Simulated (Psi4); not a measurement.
chromium atom (Cr), septet.

Here is a job for Psi4.
```
memory 2 GB

molecule {
0 7
Cr    0.00000000    0.00000000    0.00000000
}

set {
  basis 6-31g*
  reference uks
}

energy('m06-2x')
print_variables()
```

### Question
What does this run give for the number of basis functions?

### Answer

```yaml
number_of_basis_functions: 39
```

Psi4 takes 6-31G* with Cartesian d and f functions. With spherical ones, the count would be 34.
